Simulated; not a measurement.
Stretching the Cd1–H2 bond in CdH2O (SMILES [OH][CdH]) (multiplicity 1 held, fragments rigid). Energies count from the point at 1.644 Å.
Geometry at that point (charge 0, multiplicity 1):
| atom | x (Å) | y (Å) | z (Å) |
|---|---|---|---|
| Cd | -0.2673 | -0.0991 | -0.0305 |
| H | -1.7878 | -0.6990 | -0.2066 |
| O | 1.6116 | 0.5006 | 0.1771 |
| H | 1.7266 | 1.4525 | 0.2546 |

Restricted levels (R-, RO-) in cc, def2 and unpolarised 6-31G sets keep to the state of the molecule at rest. U- levels take the lowest unrestricted solution at each point, which mixes spins at long bonds. Curves can end on different states.

Cores are frozen in the correlated methods.

Run with an electronic-structure code.  In def2 rows elements past Kr take small-core potentials, without spin–orbit coupling.

Q: One of these levels gives 61.19 kcal/mol for the energy at R = 5.261 Å. Name it.
A) R-CCSD/def2-SVP
B) U-MP2/def2-SVP
C) R-CCSD(T)/def2-SVP

A: C, R-CCSD(T)/def2-SVP. The others give 68.77 (U-MP2/def2-SVP), 81.78 (R-CCSD/def2-SVP). At this length restricted coupled cluster fails: R-CCSD ends too high and the triples correction overshoots, pulling R-CCSD(T) too low, so neither value is the true energy of breaking the bond.

Doubts at one or more of the structures used: a spin-contaminated determinant (U-MP2/def2-SVP); other coupled-cluster roots lie near (R-CCSD/def2-SVP, R-CCSD(T)/def2-SVP); T1 above 0.05 (R-CCSD/def2-SVP, R-CCSD(T)/def2-SVP); a restricted determinant that unrestricted orbitals would lower (R-CCSD/def2-SVP, R-CCSD(T)/def2-SVP).
